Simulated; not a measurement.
Results of a calculation; reference values are marked as such.
All-electron atom: the ruthenium ion Ru17+ in [Ar] 3d8 4s1 (not the ground configuration).

Level of theory: scalar-relativistic Kohn-Sham, MS2 meta-GGA, spin-polarised, spherical densities, finite nucleus; open shells are filled with parallel spins first (spin-orbit coupling, left out, can overturn this in heavy ions); meta-GGA in the generalised Kohn-Sham scheme; Fermi nuclear charge, rms radius 4.4809 fm (a radial shooting solver on a logarithmic mesh with Libxc functionals).

Energy parts (Ry):
part                        energy
total                  -8801.34513
kinetic                 9111.03413
electron-nucleus      -20253.30259
Hartree                 2575.43038
exchange-correlation    -234.50704

Orbitals (lengths in bohr, moments of r in powers of bohr; <r^-3> diverges for s and p1/2; r(max) is where P^2 peaks; r(90%) holds 90 % of the orbital's charge):
[
 {"orbital": "1s up", "occ.": "1", "eigenvalue (Ry)": "-1650.863", "<r^-3>": "-", "r(90%)": "0.0599", "r(max)": "0.02171"},
 {"orbital": "1s down", "occ.": "1", "eigenvalue (Ry)": "-1650.824", "<r^-3>": "-", "r(90%)": "0.0599", "r(max)": "0.02171"},
 {"orbital": "2s up", "occ.": "1", "eigenvalue (Ry)": "-268.6817", "<r^-3>": "-", "r(90%)": "0.224", "r(max)": "0.1226"},
 {"orbital": "2s down", "occ.": "1", "eigenvalue (Ry)": "-268.4451", "<r^-3>": "-", "r(90%)": "0.224", "r(max)": "0.1226"},
 {"orbital": "2p up", "occ.": "3", "eigenvalue (Ry)": "-244.1603", "<r^-3>": "3005", "r(90%)": "0.206", "r(max)": "0.09826"},
 {"orbital": "2p down", "occ.": "3", "eigenvalue (Ry)": "-243.9470", "<r^-3>": "3009", "r(90%)": "0.206", "r(max)": "0.09821"},
 {"orbital": "3s up", "occ.": "1", "eigenvalue (Ry)": "-74.40935", "<r^-3>": "-", "r(90%)": "0.573", "r(max)": "0.3555"},
 {"orbital": "3s down", "occ.": "1", "eigenvalue (Ry)": "-73.98220", "<r^-3>": "-", "r(90%)": "0.573", "r(max)": "0.3561"},
 {"orbital": "3p up", "occ.": "3", "eigenvalue (Ry)": "-66.24369", "<r^-3>": "555.9", "r(90%)": "0.581", "r(max)": "0.3479"},
 {"orbital": "3p down", "occ.": "3", "eigenvalue (Ry)": "-65.78376", "<r^-3>": "551.2", "r(90%)": "0.582", "r(max)": "0.3486"},
 {"orbital": "3d up", "occ.": "5", "eigenvalue (Ry)": "-53.59221", "<r^-3>": "77.17", "r(90%)": "0.567", "r(max)": "0.2915"},
 {"orbital": "3d down", "occ.": "3", "eigenvalue (Ry)": "-53.05401", "<r^-3>": "76.88", "r(90%)": "0.568", "r(max)": "0.2919"},
 {"orbital": "4s up", "occ.": "1", "eigenvalue (Ry)": "-31.93180", "<r^-3>": "-", "r(90%)": "1.19", "r(max)": "0.8099"},
 {"orbital": "4s down", "occ.": "0", "eigenvalue (Ry)": "-31.39871", "<r^-3>": "-", "r(90%)": "1.19", "r(max)": "0.8119"},
 {"orbital": "4p up", "occ.": "0", "eigenvalue (Ry)": "-29.08001", "<r^-3>": "146.5", "r(90%)": "1.24", "r(max)": "0.8355"},
 {"orbital": "4p down", "occ.": "0", "eigenvalue (Ry)": "-28.56642", "<r^-3>": "145.5", "r(90%)": "1.24", "r(max)": "0.8379"},
 {"orbital": "5s up", "occ.": "0", "eigenvalue (Ry)": "-17.73743", "<r^-3>": "-", "r(90%)": "2.03", "r(max)": "1.500"}
]

The highest occupied level is 4s up at -434.45 eV. Summed over all electrons, <r^2> = 3.592 bohr^2, which gives a Langevin (diamagnetic) susceptibility term of -2.84 x 10^-6 cm^3/mol. The spin density at the nucleus is 280.3 e/bohr^3 (1s 0.8, 2s -10.1, 3s 9.5, 4s 280.1). The density falls to 0.001 e/bohr^3 at r = 1.65 bohr.

Timing: the calculation behind this took 0.17 s of wall time on one thread (processor not recorded).
